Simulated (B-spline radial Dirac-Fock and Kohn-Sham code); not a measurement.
X-ray form factors of actinium in several charge states

Method: Dirac-Fock orbitals of the configuration average with a finite nucleus. Computed with a B-spline atomic structure program.

Configurations: Ac¹¹⁺ [Xe] 4f14 5d10; Ac¹²⁺ [Xe] 4f14 5d9; Ac¹⁵⁺ [Xe] 4f14 5d6; Ac¹⁹⁺ [Xe] 4f14 5d2. The first column is f₀ of Ac¹¹⁺, the others are differences from it.

| s (Å⁻¹) | Ac¹¹⁺ | Δ Ac¹²⁺ | Δ Ac¹⁵⁺ | Δ Ac¹⁹⁺ |
| --- | --- | --- | --- | --- |
| 0 | 78.000 | -1.000 | -4.000 | -8.000 |
| 0.1 | 76.507 | -0.908 | -3.659 | -7.375 |
| 0.2 | 72.391 | -0.672 | -2.772 | -5.732 |
| 0.3 | 66.574 | -0.386 | -1.671 | -3.636 |
| 0.4 | 60.137 | -0.142 | -0.692 | -1.694 |
| 0.5 | 53.950 | +0.012 | -0.034 | -0.301 |
| 0.7 | 43.898 | +0.079 | +0.328 | +0.654 |
| 0.9 | 36.790 | +0.021 | +0.113 | +0.303 |
| 1.1 | 31.344 | -0.018 | -0.067 | -0.106 |
| 1.4 | 24.813 | -0.018 | -0.084 | -0.200 |
